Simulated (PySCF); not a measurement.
PySCF job for BCl, SMILES [B]Cl (connectivity only; charge and spin as stated), charge +1, multiplicity 2, PBE/def2-TZVPD. Geometry: B3LYP-D3(BJ)/def2-TZVPD.

```python
import numpy as np
from pyscf import gto, scf, dft, lo
from pyscf.data import radii
from pyscf.prop.polarizability import uks as pol

mol = gto.M(
    atom='''
    B     0.00000000    0.00000000   -1.23657465
    Cl    0.00000000    0.00000000    0.36369843
    ''',
    basis='def2-TZVPD',
    charge=1,
    spin=1,
    max_memory=1600,
    verbose=4,
)
mf = dft.UKS(mol, xc='pbe').density_fit(auxbasis='def2-universal-jkfit')
mf.grids.level = 3
mf.conv_tol = 1e-10
mf.max_cycle = 100
mf.kernel()
fine, coarse = mf.grids, dft.Grids(mol).set(level=1).build(with_non0tab=True)
for _ in range(3):  # follow internal instabilities
    mf.grids = coarse
    mo, _, stable, _ = mf.stability(return_status=True, nroots=4)
    mf.grids = fine
    if stable:
        break
    mf.kernel(mf.make_rdm1(mo, mf.mo_occ))
mf.analyze()

# [left out here: the lines that compute and print the populations, bond orders and multipoles]
```

It prints:

```
PySCF version 2.14.0

[INPUT] verbose = 4
[INPUT] num. atoms = 2
[INPUT] num. electrons = 21
[INPUT] charge = 1
[INPUT] spin (= nelec alpha-beta = 2S) = 1
[INPUT] symmetry False subgroup None
[INPUT] Mole.unit = angstrom
[INPUT] Symbol           X                Y                Z      unit          X                Y                Z       unit  Magmom
[INPUT]  1 B      0.000000000000   0.000000000000  -1.236574650000 AA    0.000000000000   0.000000000000  -2.336787421080 Bohr   0.0
[INPUT]  2 Cl     0.000000000000   0.000000000000   0.363698430000 AA    0.000000000000   0.000000000000   0.687290424634 Bohr   0.0

nuclear repulsion = 28.1077420412521
number of shells = 29
number of NR pGTOs = 124
number of NR cGTOs = 83
basis = def2-TZVPD
ecp = {}


[settings echo left out]
init E= -484.974171848064
  alpha nocc = 11  HOMO = -0.239592307255236  LUMO = -0.1034913233127
  beta  nocc = 10  HOMO = -0.377884722117495  LUMO = -0.239592307255229

WARN: HOMO -0.239592307255236 >= LUMO -0.239592307255229

cycle= 1 E= -484.385753289719  delta_E= 0.588  |g|= 0.185  |ddm|= 0.916
  alpha nocc = 11  HOMO = -0.65058690837139  LUMO = -0.421843582203236
  beta  nocc = 10  HOMO = -0.649546569482857  LUMO = -0.545771497962043
  HOMO = -0.649546569483  LUMO = -0.545771497962  gap/eV = 2.82386
cycle= 2 E= -484.322600241077  delta_E= 0.0632  |g|= 0.387  |ddm|=  0.5
  alpha nocc = 11  HOMO = -0.60110200240921  LUMO = -0.389460442544022
  beta  nocc = 10  HOMO = -0.666304755605891  LUMO = -0.493215335236794
  HOMO = -0.601102002409  LUMO = -0.493215335237  gap/eV = 2.93575
cycle= 3 E= -484.41269467117  delta_E= -0.0901  |g|= 0.0962  |ddm|= 0.322
  alpha nocc = 11  HOMO = -0.587774715765061  LUMO = -0.372472573868708
  beta  nocc = 10  HOMO = -0.645733690311779  LUMO = -0.473610399076406
  HOMO = -0.587774715765  LUMO = -0.473610399076  gap/eV = 3.10657
cycle= 4 E= -484.416564663273  delta_E= -0.00387  |g|= 0.00496  |ddm|= 0.0735
  alpha nocc = 11  HOMO = -0.585625902820166  LUMO = -0.368339910497418
  beta  nocc = 10  HOMO = -0.642566281708506  LUMO = -0.467768932546331
  HOMO = -0.58562590282  LUMO = -0.467768932546  gap/eV = 3.20705
cycle= 5 E= -484.416576554601  delta_E= -1.19e-05  |g|= 0.00209  |ddm|= 0.00753
  alpha nocc = 11  HOMO = -0.586076216461951  LUMO = -0.368494635341368
  beta  nocc = 10  HOMO = -0.643369501399819  LUMO = -0.467787103874752
  HOMO = -0.586076216462  LUMO = -0.467787103875  gap/eV = 3.21881
cycle= 6 E= -484.416579516199  delta_E= -2.96e-06  |g|= 0.000807  |ddm|= 0.0025
  alpha nocc = 11  HOMO = -0.58600195568815  LUMO = -0.368272896268286
  beta  nocc = 10  HOMO = -0.643206961690475  LUMO = -0.46757582051718
  HOMO = -0.586001955688  LUMO = -0.467575820517  gap/eV = 3.22254
cycle= 7 E= -484.416579960291  delta_E= -4.44e-07  |g|= 0.000242  |ddm|= 0.000829
  alpha nocc = 11  HOMO = -0.586029280829116  LUMO = -0.368195172812093
  beta  nocc = 10  HOMO = -0.643249265872818  LUMO = -0.467502134897913
  HOMO = -0.586029280829  LUMO = -0.467502134898  gap/eV = 3.22529
cycle= 8 E= -484.416580049623  delta_E= -8.93e-08  |g|= 3.44e-05  |ddm|= 0.000519
  alpha nocc = 11  HOMO = -0.58603080686385  LUMO = -0.368181717354855
  beta  nocc = 10  HOMO = -0.643251394276688  LUMO = -0.46749598355996
  HOMO = -0.586030806864  LUMO = -0.46749598356  gap/eV = 3.22550
cycle= 9 E= -484.416580051665  delta_E= -2.04e-09  |g|= 2.26e-06  |ddm|= 9.44e-05
  alpha nocc = 11  HOMO = -0.586029981495077  LUMO = -0.368181178371789
  beta  nocc = 10  HOMO = -0.64325134074985  LUMO = -0.46749553011291
  HOMO = -0.586029981495  LUMO = -0.467495530113  gap/eV = 3.22549
cycle= 10 E= -484.41658005167  delta_E= -4.89e-12  |g|= 3.45e-07  |ddm|= 3.75e-06
  alpha nocc = 11  HOMO = -0.586030011107123  LUMO = -0.368181288596065
  beta  nocc = 10  HOMO = -0.643251449088415  LUMO = -0.467495602380971
  HOMO = -0.586030011107  LUMO = -0.467495602381  gap/eV = 3.22549
Extra cycle  E= -484.416580051668  delta_E= 2.16e-12  |g|= 2.31e-07  |ddm|= 5.45e-07
converged SCF energy = -484.416580051668  <S^2> = 0.75838907  2S+1 = 2.0083715
tot grids = 11496
uhf_internal: lowest eigs of H = [0.29449703 0.29450049 0.34893563 0.39467971]
<class 'pyscf.df.df_jk.DFUKS'> wavefunction is stable in the internal stability analysis
**** SCF Summaries ****
Total Energy =                        -484.416580051668120
Nuclear Repulsion Energy =              28.107742041252109
One-electron Energy =                 -716.481752075183635
Two-electron Energy =                  203.957429982263449
Two-electron Coulomb Energy =          235.689339399775150
DFT Exchange-Correlation Energy =      -31.731909417511702
HOMO-LUMO gap [eV] =                     3.225485552499777
**** MO energy ****
                             alpha | beta                alpha | beta
MO #1   energy= -101.020433260795  | -101.020264345138  occ= 1 | 1
MO #2   energy= -9.53338660714024  | -9.53320527591393  occ= 1 | 1
MO #3   energy= -7.35361024177997  | -7.3519981660725   occ= 1 | 1
[...]
MO #80  energy= 10.3241708442917   | 10.3230371699767   occ= 0 | 0
MO #81  energy= 10.6970968459196   | 10.7007542559405   occ= 0 | 0
MO #82  energy= 13.2019669029219   | 13.2352755889163   occ= 0 | 0
MO #83  energy= 24.9482547617767   | 24.9492309812828   occ= 0 | 0

To work with the spin densities directly, `use mulliken_meta_spin()` only printing them here.

 ** Mulliken spin pop alpha/beta on meta-lowdin orthogonal AOs **
 ** Mulliken Spin Density (per AO)  **
spin_pop of  0 B 1s        0.00021
spin_pop of  0 B 2s        0.56471
spin_pop of  0 B 3s        0.00093
spin_pop of  0 B 4s       -0.00000
spin_pop of  0 B 5s        0.00009
spin_pop of  0 B 6s        0.00002
spin_pop of  0 B 2px       0.04580
spin_pop of  0 B 2py       0.04580
spin_pop of  0 B 2pz       0.37834
spin_pop of  0 B 3px       0.00094
spin_pop of  0 B 3py       0.00094
spin_pop of  0 B 3pz       0.00712
spin_pop of  0 B 4px       0.00007
spin_pop of  0 B 4py       0.00007
spin_pop of  0 B 4pz       0.00026
spin_pop of  0 B 3dxy      0.00000
spin_pop of  0 B 3dyz     -0.00076
spin_pop of  0 B 3dz^2     0.00042
spin_pop of  0 B 3dxz     -0.00076
spin_pop of  0 B 3dx2-y2   -0.00000
spin_pop of  0 B 4dxy      0.00000
spin_pop of  0 B 4dyz     -0.00007
spin_pop of  0 B 4dz^2     0.00011
spin_pop of  0 B 4dxz     -0.00007
spin_pop of  0 B 4dx2-y2   -0.00000
spin_pop of  0 B 5dxy      0.00000
spin_pop of  0 B 5dyz     -0.00004
spin_pop of  0 B 5dz^2     0.00015
spin_pop of  0 B 5dxz     -0.00004
spin_pop of  0 B 5dx2-y2   -0.00000
spin_pop of  0 B 4f-3      0.00000
spin_pop of  0 B 4f-2     -0.00000
spin_pop of  0 B 4f-1      0.00013
spin_pop of  0 B 4f+0      0.00033
spin_pop of  0 B 4f+1      0.00013
spin_pop of  0 B 4f+2     -0.00000
spin_pop of  0 B 4f+3      0.00000
spin_pop of  1 Cl 1s        0.00000
spin_pop of  1 Cl 2s        0.00000
spin_pop of  1 Cl 3s       -0.00254
spin_pop of  1 Cl 4s        0.00081
spin_pop of  1 Cl 5s        0.00000
spin_pop of  1 Cl 6s        0.00002
spin_pop of  1 Cl 2px      -0.00000
spin_pop of  1 Cl 2py      -0.00000
spin_pop of  1 Cl 2pz       0.00001
spin_pop of  1 Cl 3px      -0.04692
spin_pop of  1 Cl 3py      -0.04692
spin_pop of  1 Cl 3pz       0.04709
spin_pop of  1 Cl 4px       0.00066
spin_pop of  1 Cl 4py       0.00066
spin_pop of  1 Cl 4pz       0.00029
spin_pop of  1 Cl 5px      -0.00001
spin_pop of  1 Cl 5py      -0.00001
spin_pop of  1 Cl 5pz       0.00012
spin_pop of  1 Cl 6px      -0.00000
spin_pop of  1 Cl 6py      -0.00000
spin_pop of  1 Cl 6pz       0.00021
spin_pop of  1 Cl 7px      -0.00000
spin_pop of  1 Cl 7py      -0.00000
spin_pop of  1 Cl 7pz       0.00016
spin_pop of  1 Cl 3dxy      0.00000
spin_pop of  1 Cl 3dyz      0.00014
spin_pop of  1 Cl 3dz^2     0.00056
spin_pop of  1 Cl 3dxz      0.00014
spin_pop of  1 Cl 3dx2-y2   -0.00000
spin_pop of  1 Cl 4dxy      0.00000
spin_pop of  1 Cl 4dyz     -0.00001
spin_pop of  1 Cl 4dz^2     0.00018
spin_pop of  1 Cl 4dxz     -0.00001
spin_pop of  1 Cl 4dx2-y2    0.00000
spin_pop of  1 Cl 5dxy      0.00000
spin_pop of  1 Cl 5dyz      0.00003
spin_pop of  1 Cl 5dz^2     0.00007
spin_pop of  1 Cl 5dxz      0.00003
spin_pop of  1 Cl 5dx2-y2    0.00000
spin_pop of  1 Cl 4f-3     -0.00000
spin_pop of  1 Cl 4f-2     -0.00000
spin_pop of  1 Cl 4f-1      0.00004
spin_pop of  1 Cl 4f+0      0.00034
spin_pop of  1 Cl 4f+1      0.00004
spin_pop of  1 Cl 4f+2     -0.00000
spin_pop of  1 Cl 4f+3     -0.00000
 ** Mulliken Spin Density (per atom)  **
spin density of  0 B =      1.04481
spin density of  1 Cl =     -0.04481
 ** Mulliken pop alpha/beta on meta-lowdin orthogonal AOs **
 ** Mulliken pop       alpha | beta **
pop of  0 B 1s        0.99991 | 0.99970
pop of  0 B 2s        0.82016 | 0.25546
pop of  0 B 3s        0.00573 | 0.00479
pop of  0 B 4s        0.00003 | 0.00003
pop of  0 B 5s        0.00040 | 0.00031
pop of  0 B 6s        0.00009 | 0.00007
pop of  0 B 2px       0.18468 | 0.13888
pop of  0 B 2py       0.18468 | 0.13888
pop of  0 B 2pz       0.53559 | 0.15724
pop of  0 B 3px       0.00562 | 0.00468
pop of  0 B 3py       0.00562 | 0.00468
pop of  0 B 3pz       0.01238 | 0.00527
pop of  0 B 4px       0.00027 | 0.00020
pop of  0 B 4py       0.00027 | 0.00020
pop of  0 B 4pz       0.00096 | 0.00070
pop of  0 B 3dxy      0.00000 | 0.00000
pop of  0 B 3dyz      0.00181 | 0.00257
pop of  0 B 3dz^2     0.00355 | 0.00314
pop of  0 B 3dxz      0.00181 | 0.00257
pop of  0 B 3dx2-y2    0.00000 | 0.00000
pop of  0 B 4dxy      0.00000 | 0.00000
pop of  0 B 4dyz      0.00009 | 0.00016
pop of  0 B 4dz^2     0.00013 | 0.00002
pop of  0 B 4dxz      0.00009 | 0.00016
pop of  0 B 4dx2-y2    0.00000 | 0.00000
pop of  0 B 5dxy      0.00000 | 0.00000
pop of  0 B 5dyz      0.00062 | 0.00067
pop of  0 B 5dz^2     0.00068 | 0.00053
pop of  0 B 5dxz      0.00062 | 0.00067
pop of  0 B 5dx2-y2    0.00000 | 0.00000
pop of  0 B 4f-3      0.00000 | 0.00000
pop of  0 B 4f-2      0.00000 | 0.00000
pop of  0 B 4f-1      0.00045 | 0.00032
pop of  0 B 4f+0      0.00102 | 0.00069
pop of  0 B 4f+1      0.00045 | 0.00032
pop of  0 B 4f+2      0.00000 | 0.00000
pop of  0 B 4f+3      0.00000 | 0.00000
pop of  1 Cl 1s        0.99999 | 0.99999
pop of  1 Cl 2s        0.99981 | 0.99981
pop of  1 Cl 3s        0.87800 | 0.88054
pop of  1 Cl 4s        0.00332 | 0.00251
pop of  1 Cl 5s        0.00017 | 0.00017
pop of  1 Cl 6s        0.00003 | 0.00002
pop of  1 Cl 2px       0.99994 | 0.99995
pop of  1 Cl 2py       0.99994 | 0.99995
pop of  1 Cl 2pz       0.99994 | 0.99993
pop of  1 Cl 3px       0.79708 | 0.84399
pop of  1 Cl 3py       0.79708 | 0.84399
pop of  1 Cl 3pz       0.72009 | 0.67299
pop of  1 Cl 4px       0.00533 | 0.00466
pop of  1 Cl 4py       0.00533 | 0.00466
pop of  1 Cl 4pz       0.00554 | 0.00525
pop of  1 Cl 5px       0.00013 | 0.00013
pop of  1 Cl 5py       0.00013 | 0.00013
pop of  1 Cl 5pz       0.00022 | 0.00010
pop of  1 Cl 6px       0.00002 | 0.00002
pop of  1 Cl 6py       0.00002 | 0.00002
pop of  1 Cl 6pz       0.00027 | 0.00006
pop of  1 Cl 7px       0.00000 | 0.00000
pop of  1 Cl 7py       0.00000 | 0.00000
pop of  1 Cl 7pz       0.00025 | 0.00009
pop of  1 Cl 3dxy      0.00000 | 0.00000
pop of  1 Cl 3dyz      0.00349 | 0.00336
pop of  1 Cl 3dz^2     0.00994 | 0.00938
pop of  1 Cl 3dxz      0.00349 | 0.00336
pop of  1 Cl 3dx2-y2    0.00000 | 0.00000
pop of  1 Cl 4dxy      0.00000 | 0.00000
pop of  1 Cl 4dyz      0.00000 | 0.00001
pop of  1 Cl 4dz^2     0.00059 | 0.00041
pop of  1 Cl 4dxz      0.00000 | 0.00001
pop of  1 Cl 4dx2-y2    0.00000 | 0.00000
pop of  1 Cl 5dxy      0.00000 | 0.00000
pop of  1 Cl 5dyz      0.00015 | 0.00012
pop of  1 Cl 5dz^2     0.00028 | 0.00021
pop of  1 Cl 5dxz      0.00015 | 0.00012
pop of  1 Cl 5dx2-y2    0.00000 | 0.00000
pop of  1 Cl 4f-3      0.00000 | 0.00000
pop of  1 Cl 4f-2      0.00000 | 0.00000
pop of  1 Cl 4f-1      0.00031 | 0.00027
pop of  1 Cl 4f+0      0.00093 | 0.00059
pop of  1 Cl 4f+1      0.00031 | 0.00027
pop of  1 Cl 4f+2      0.00000 | 0.00000
pop of  1 Cl 4f+3      0.00000 | 0.00000
In total            11.00000 | 10.00000
 [note: PySCF takes these on meta-Lowdin orbitals]
 ** Mulliken atomic charges   ( Nelec_alpha | Nelec_beta ) **
charge of  0B =      0.50936  (     2.76772      1.72291 )
charge of  1Cl =      0.49064  (     8.23228      8.27709 )

WARN: System has nonzero charge 1; the dipole moment is origin-dependent.
Location of origin: [0. 0. 0.]

Dipole moment(X, Y, Z, Debye): -0.00000,  0.00000, -2.61494
Mulliken charges [0.6941 0.3059] spin [ 1.0123 -0.0123]
lowdin charges [-0.0336  1.0336] spin [0.903 0.097]
meta_lowdin charges [0.5094 0.4906] spin [ 1.0448 -0.0448]
bond order B1-Cl2: Mayer 1.913, Wiberg (Lowdin) 3.237
dipole / D [-0.      0.     -2.6149] traceless quadrupole (Buckingham) / D A [[-3.1636  0.      0.    ]
 [ 0.     -3.1636 -0.    ]
 [ 0.     -0.      6.3272]]
ESP charges [0.5681 0.4319]
Isotropic polarizability 20.4451791243
Polarizability anisotropy 8.18089554778
```

The run converged.
